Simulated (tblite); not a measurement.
Compound: C₃H₉FNSi₂ (doublet state).
Numbering: `[F:1][C@@H:2]1[CH2:3][C@@H:4]1[SiH2:5][N:6][SiH3:7]` (hydrogens: H8 on C2; H9, H10 on C3; H11 on C4; H12, H13 on Si5; H14, H15, H16 on Si7)

Cartesian coordinates in Å at the GFN2-xTB level; atoms count from 1:
```xyz
16
C3H9FNSi2 angstrom
F     -2.865   -1.139   -0.834
C     -2.421   -0.474    0.276
C     -1.930    0.923    0.094
C     -0.965   -0.189    0.391
Si     0.196   -0.830   -0.983
N      1.716   -0.250   -0.579
Si     3.200    0.494   -0.293
H     -3.020   -0.762    1.132
H     -1.952    1.319   -0.910
H     -2.154    1.652    0.859
H     -0.553   -0.220    1.390
H     -0.283   -0.319   -2.271
H      0.175   -2.295   -0.917
H      4.199   -0.557   -0.063
H      3.583    1.326   -1.442
H      3.067    1.330    0.909
```

Computed with GFN2-xTB (tblite): harmonic, unscaled wavenumbers at the GFN2-xTB geometry, gas phase. The method is semi-empirical: single wavenumbers can be off by several per cent or more. Modes of hydrogen on silicon can be 10 to 20 % off. One conformer, not necessarily the lowest. Open shells enter through the occupations alone, without spin polarisation, and single modes of such species can be off by tens of per cent. The optimisation stopped once no atom felt more than 0.01 eV/Å.

Lowest wavenumbers of the output (negative numbers stand for imaginary wavenumbers):
```
mode    cm-1
  1     -30.2
  2      -8.6
  3      17.4
  4      34.9
  5     113.6
  6     161.3
  7     239.4
  8     399.0
  9     438.2
 10     462.4
 11     495.1
 12     507.8
 13     554.6
 14     567.7
 15     633.7
```

Problem. Is this structure a minimum?

Solution. Not by this Hessian. 1 mode is imaginary beyond 20i (30i cm⁻¹), and 1 more slightly so (8.6i). The curvature is small, so loose convergence or finite differences may be the whole cause.

Problem. Which atoms move in the imaginary modes?

Solution. 30i: N6 (nitrogen bonded to 2 Si) 65 %; 9i: H16 (hydrogen on silicon) 32 %, H15 (hydrogen on silicon) 27 %, H14 (hydrogen on silicon) 23 %. These are shares of the mass-weighted motion.

Problem. What is the remedy?

Solution. Step along such a mode in both directions, optimise again with tighter thresholds and repeat the frequencies. The zero-point energy of this point (65.8 kcal/mol) counts the 40 real modes alone, and thermal corrections from it aren't those of a minimum.

The GFN2-xTB harmonic vibrations run behind this (16 atoms in its input) took 0.53 s of wall time on one thread of Arm Neoverse V2, with a peak memory of 0.18 GiB. The host was shared, so the time is rough.
